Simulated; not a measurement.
Dispersion coefficients C6 (hartree bohr^6) between ground-configuration atoms and ions, from the Casimir-Polder integral (3/pi) of alpha_A(iw) alpha_B(iw). Calculated with a radial shooting solver on a logarithmic mesh with Libxc functionals: non-relativistic Kohn-Sham, LB94 model potential, spin-polarised, spherical densities, point nucleus; open shells are filled with parallel spins first. Response by self-consistent Sternheimer equations with the Hartree and adiabatic LDA kernel.

| C6 | P | P+ | P2+ | P3+ | P4+ | P5+ | P6+ |
|---|---|---|---|---|---|---|---|
| P | 205.4 |  |  |  |  |  |  |
| P+ | 122.2 | 73.77 |  |  |  |  |  |
| P2+ | 79.29 | 48.14 | 31.50 |  |  |  |  |
| P3+ | 54.97 | 33.33 | 21.80 | 15.10 |  |  |  |
| P4+ | 32.21 | 19.43 | 12.69 | 8.797 | 5.143 |  |  |
| P5+ | 1.694 | 1.131 | 0.7824 | 0.5493 | 0.3271 | 0.06770 |  |
| P6+ | 1.468 | 0.9752 | 0.6728 | 0.4717 | 0.2803 | 0.05556 | 0.04566 |

Static polarisabilities (bohr^3): P ([Ne] 3s2 3p3) 27.55, P+ ([Ne] 3s2 3p2) 14.38, P2+ ([Ne] 3s2 3p1) 8.927, P3+ ([Ne] 3s2) 6.260, P4+ ([Ne] 3s1) 3.864, P5+ ([Ne]) 0.1105, P6+ ([He] 2s2 2p5) 0.09837. The combination rule 2 Ca Cb / ((alpha_b/alpha_a) Ca + (alpha_a/alpha_b) Cb) gives 0.2769 for P4+-P5+, against 0.3271 from the integral.

Cost: 7 timed runs behind this needed 0.59 to 1 s of wall time each (median 0.65 s), on one thread (processor not recorded).
